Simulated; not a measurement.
`C=C=C[SiH3]` + `OB(Cl)CF` → `FCB(Cl)O[SiH3]` + `C=C=C`  (ligand exchange at the Si–C bond)

Computed with an electronic-structure code on PBE0-D4/def2-TZVP structures; ΔE is electronic, products minus reactants. CCSD(T)/CBS is the MP2 limit (def2-TZVPP, def2-QZVPP) plus CCSD(T) − MP2 in def2-TZVPP, frozen cores. This one scheme is used for every species. Functionals use def2-TZVPP. Each species was taken in one conformer, which may not be the lowest.

`C=C=C[SiH3]`:

Cartesian coordinates in Å:
```
C -1.435 1.009 -1.321
C -0.930 0.395 -0.291
C -0.390 -0.220 0.719
Si 1.403 -0.718 0.706
H -1.886 0.454 -2.137
H -1.424 2.091 -1.387
H -1.009 -0.443 1.587
H 1.531 -2.193 0.855
H 2.123 -0.085 1.844
H 2.017 -0.290 -0.575
```

`OB(Cl)CF`:

Z-matrix (Å, degrees):
```
C
F 1 1.378
B 1 1.580 2 114.3
H 1 1.099 2 108.1 3 -122.5
H 1 1.099 2 108.1 3 122.5
Cl 3 1.749 1 121.0 2 0.3
O 3 1.349 1 121.4 2 -179.8
H 7 0.961 3 114.5 1 0.1
```

`FCB(Cl)O[SiH3]`:

Z-matrix (Å, degrees):
```
C
B 1 1.572
F 1 1.382 2 112.8
H 1 1.098 2 110.1 3 121.5
H 1 1.098 2 110.1 3 -121.5
O 2 1.332 1 122.8 3 -0.1
Cl 2 1.780 1 116.4 3 179.9
Si 6 1.666 2 133.8 1 -180.0
H 8 1.482 6 109.6 2 60.4
H 8 1.482 6 109.5 2 -60.9
H 8 1.479 6 105.9 2 179.8
```

`C=C=C`:

```xyz
7

C    -0.631    0.239    1.110
C     0.000    0.000    0.000
C     0.631   -0.239   -1.110
H    -0.218    0.909    1.857
H    -1.589   -0.223    1.322
H     1.338   -1.059   -1.189
H     0.469    0.373   -1.991
```

| level | ΔE (kJ/mol) | difference from CCSD(T)/CBS |
| --- | --- | --- |
| ωB97X-V | -86.1 | 2.0 |
| r2SCAN | -82.3 | 5.8 |
| HF/def2-TZVPP | -103.9 | -15.8 |
| MP2/def2-TZVPP | -85.4 | 2.7 |
| SCS-MP2/def2-TZVPP | -89.9 | -1.8 |
| CCSD/def2-TZVPP | -89.4 | -1.3 |
| MP2/def2-QZVPP | -86.8 | 1.3 |
| SCS-MP2/def2-QZVPP | -91.1 | -3.0 |
| MP2/CBS(def2) | -86.9 | 1.2 |
| CCSD/CBS(def2) | -90.9 | -2.8 |
| CCSD(T)/CBS | -88.1 | 0 |

Largest T1 diagnostic among the species: 0.012.

In def2-TZVPP, CCSD(T) changes the Hartree–Fock value by +17.2 kJ/mol (the triples alone add +2.7 kJ/mol) and MP2 changes it by +18.5 kJ/mol. From PBE to PBE0 (25 % exact exchange), in def2-TZVPP and without D4, ΔE moves by −4.7 kJ/mol.

CCSD(T)/CBS has its own doubt, a few kJ/mol and more with outer-core shells, so smaller differences from it don't rank the levels.

Wall times of runs on species here (7 to 11 atoms): PBE0-D4/def2-TZVPP single point (4 runs), 0.7 to 3.3 s each on 2 to 4 threads; wB97X-V/def2-TZVPP single point (4 runs), 2.2 to 10 s each on 2 to 4 threads; MP2/def2-QZVPP single point (3 runs), 19 to 24 s each on 2 to 4 threads; CCSD(T)/def2-TZVPP single point (4 runs), 6.5 s to 3.9 min each on 2 to 4 threads; CCSD(T)/def2-QZVPP single point, 1.9 min on 4 threads; PBE0-D4/def2-TZVP vibrational analysis (3 runs), 21 s to 2.7 min each on 2 to 4 threads. They ran on Arm Neoverse V1 or Arm Neoverse V2. The hosts were shared with other jobs. The program was a development build.
